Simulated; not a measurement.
Reactions of ClGaH₂S, SMILES `[SH][GaH][Cl]`.

Computed with an electronic-structure code on PBE0-D4/def2-TZVP structures; ΔE is electronic, products minus reactants. CBS: MP2 limit from def2 TZ/QZ plus the TZ coupled-cluster correction, frozen cores. This one scheme is used for every species, atoms too. Functionals use def2-TZVPP. No spin–orbit coupling; open shells (•) take unrestricted orbitals. Spin–orbit coupling would lower the free atoms: a little for Cl, S; clearly for Ga. For Br, Ga, Ge, Se outer-core shells are correlated without core-valence functions, so the limit isn't a true one: a few kJ/mol of doubt a bond, and 10 to 20 or more in all where bonds break to atoms. Scalar relativity is left out up to krypton. One conformer a species, not always the lowest.

```tsv
reaction	CCSD(T)/CBS(def2) (kJ/mol)
`[SH][GaH][Cl]` + `FC(F)(F)Br` → `[F][Ga]([SH])[Cl]` + `FC(F)Br`	-122
`[SH][GaH][Cl]` + GeH₄ → `[Cl][GaH][GeH3]` + H₂S	55
`[SH][GaH][Cl]` + `C[Se]CO` → `C[Se][GaH][Cl]` + `OCS`	7
`[SH][GaH][Cl]` + `C=C(O)C#N` → `N#[C][GaH][Cl]` + `C=C(O)S`	81
`[SH][GaH][Cl]` + `[SiH3][SeH]` → `[SiH3][Se][GaH][Cl]` + H₂S	?
`[SH][GaH][Cl]` + `O[SiH2]C[SiH2]O` → `[OH][GaH][Cl]` + `O[SiH2]C[SiH2]S`	75
`[SH][GaH][Cl]` + `FB1CC1[SiH3]` → `[SiH3][GaH][SH]` + `FB1CC1Cl`	187
`[SH][GaH][Cl]` → Cl• + Ga• + 2 H• + S•	?
`[SH][GaH][Cl]` + H₂O → `[OH][GaH][Cl]` + H₂S	?
`[SH][GaH][Cl]` + H₂ → `[Cl][GaH2]` + H₂S	79
```

Fill in the missing values. (Estimate.)

The calculation gave: `[SH][GaH][Cl]` + `[SiH3][SeH]` → `[SiH3][Se][GaH][Cl]` + H₂S: -20.1 kJ/mol; `[SH][GaH][Cl]` → Cl• + Ga• + 2 H• + S•: +1329.3 kJ/mol; `[SH][GaH][Cl]` + H₂O → `[OH][GaH][Cl]` + H₂S: +31.0 kJ/mol.

Largest T1 diagnostic: 0.014, for `[SiH3][GaH][SH]`.

Wall-clock times of runs on species here (2 to 13 atoms): PBE0-D4/def2-TZVPP single point (24 runs), 0.05 to 12 s each on 2 to 4 threads, plus one NVIDIA H100 GPU for one of the runs; PBE0-D4/def2-TZVP vibrational analysis (20 runs), 0.15 s to 3.1 min each on 2 to 4 threads, plus one NVIDIA H100 GPU for 2 of the runs. They ran on various AMD EPYC, Arm Neoverse and Intel Xeon processors (where recorded). Some hosts and some GPUs were shared, so the times are rough. The program was a development build.
